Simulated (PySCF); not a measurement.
The PySCF input:
```python
from pyscf import gto, scf, solvent

mol = gto.M(
    atom='''
Si    3.02505317   -0.14798291    0.26557912
C     1.18375790    0.23698483    0.37947474
C     0.19938734   -0.57854320   -0.00220884
Si   -1.62433977   -0.17581776    0.09629424
F    -2.32641639   -0.46582442   -1.31431610
F    -1.81951558    1.40542671    0.25268874
H     3.58682956   -0.09897882    1.61840525
H     3.66719681    0.86279478   -0.57706714
H     3.20281458   -1.48274188   -0.30818371
H     0.91093709    1.20671982    0.78109432
H     0.46774506   -1.55032992   -0.40149691
H    -2.43099455   -0.81132525    1.11207219
''',
    basis='6-31g',
    verbose=3,
)

mf = scf.RHF(mol)
mf = mf.PCM()
mf.with_solvent.method = 'IEF-PCM'
mf.with_solvent.eps = 8.93
mf.with_solvent.lebedev_order = 11
mf.kernel()
```

**Question.** What does this run give for the dipole moment, Mulliken (on the basis functions themselves) charges in atom order, nuclear repulsion energy?

**Answer.** 
```
Property                                                                                                                                                                              Value
------------------------------------------------------------------  -----------------------------------------------------------------------------------------------------------------------
dipole moment                                                                                                                                                                        4.21 D
Mulliken (on the basis functions themselves) charges in atom order  Si1 0.94, C2 -0.48, C3 -0.62, Si4 1.70, F5 -0.61, F6 -0.61, H7 -0.19, H8 -0.18, H9 -0.19, H10 0.21, H11 0.22, H12 -0.19
nuclear repulsion energy                                                                                                                                                        346.9275 Eh
```
